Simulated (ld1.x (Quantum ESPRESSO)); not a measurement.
# Building the PAW potential for Pt (revPBE, fully relativistic).

The input file (ld1.x (Quantum ESPRESSO) 7.5):

```
&input
   title='Pt', zed=78., rel=2, dft='REVPBE', iswitch=3,
   config='[Xe] 4f14 5d9 6s1 6p0', rel_dist='average',
   nld=5, rlderiv=2.00, eminld=-9.0, emaxld=5.0, deld=0.04
 /
 &inputp
   pseudotype=3, lpaw=.true., tm=.true., lloc=-1, rcloc=1.40,
   nlcc=.true., new_core_ps=.true.,
   which_augfun='PSQ', rmatch_augfun_nc=.true.,
   file_pseudopw='Pt.UPF', file_wfcaegen='ae.wfc', file_wfcncgen='nc.wfc', file_beta='beta', file_chi='chi', file_wfcusgen='us.wfc'
 /
6
5S  1  0   2.00   0.00  1.20  1.55  0.0
6S  2  0   1.00   0.00  1.20  1.55  0.0
5P  2  1   6.00   0.00  1.45  1.85  0.0
6P  3  1   0.00   0.00  1.45  1.85  0.0
5D  3  2   9.00   0.00  1.05  1.40  0.0
5D  3  2   0.00   0.05  1.05  1.40  0.0
 &test
   configts(1)='5s2 5p6 5d9 6s1 6p0'
 /
```

Command:

```bash
ld1.x < Pt.in > Pt.out
```

The program printed (shortened: banner, matrices, multipoles, cross overlaps and the repeated all-electron block are left out):

```
[... start of the log left out ...]
     Wfc 5P LC norm =  0.99960684 SC norm =  0.00039230 missing  0.00000086
     Speed at rcutus      0.529 a.u.,  v/c =  0.003862,  (v/c)^2 = -0.00001491

     Wfc 6P LC norm =  0.99997914 SC norm =  0.00001989 missing  0.00000097
     Speed at rcutus      0.412 a.u.,  v/c =  0.003009,  (v/c)^2 =  0.00000905

     Wfc 6P LC norm =  0.99998632 SC norm =  0.00001094 missing  0.00000274
     Speed at rcutus      0.258 a.u.,  v/c =  0.001881,  (v/c)^2 =  0.00000354

     Wfc 5D LC norm =  0.99980250 SC norm =  0.00019746 missing  0.00000004
     Speed at rcutus      1.708 a.u.,  v/c =  0.012466,  (v/c)^2 =  0.00015541

     Wfc 5D LC norm =  0.99982005 SC norm =  0.00017258 missing  0.00000736
     Speed at rcutus      1.697 a.u.,  v/c =  0.012385,  (v/c)^2 =  0.00015339
      Wfc-us  5S rcutus= 1.558  Estimated cut-off energy=    23.02 Ry
      Wfc-us  6S rcutus= 1.558  Estimated cut-off energy=    46.25 Ry
      Wfc-us  5P rcutus= 1.856  Estimated cut-off energy=    25.57 Ry
      Wfc-us  5P rcutus= 1.856  Estimated cut-off energy=    25.07 Ry
      Wfc-us  6P rcutus= 1.856  Estimated cut-off energy=    47.62 Ry
      Wfc-us  6P rcutus= 1.856  Estimated cut-off energy=    46.32 Ry
      Wfc-us  5D rcutus= 1.410  Estimated cut-off energy=    56.72 Ry
      Wfc-us  5D rcutus= 1.410  Estimated cut-off energy=    56.46 Ry
      Wfc-us  5D rcutus= 1.410  Estimated cut-off energy=    57.92 Ry
      Wfc-us  5D rcutus= 1.410  Estimated cut-off energy=    57.37 Ry

     Required augmentation: PSQ   radius:    1.850000

     Q pseudized with Bessel functions
     Expected ecutrho=     348.7164 due to l1=  2   l2=  2

 %%%%%%%%%%%%%%%%%%%%%%%%%%%%%%%%%%%%%%%%%%%%%%%%%%%%%%%%%%%%%%%%%%%%%%%%%%%%%%
     Error in routine new_paw_hamiltonian (1):
     negative rho
 %%%%%%%%%%%%%%%%%%%%%%%%%%%%%%%%%%%%%%%%%%%%%%%%%%%%%%%%%%%%%%%%%%%%%%%%%%%%%%

     stopping ...
```

The run stopped because the spherical valence density built from the smooth waves and the augmentation charge turned negative at some radius.

The run took about 0.95 s on one core of a shared server CPU.
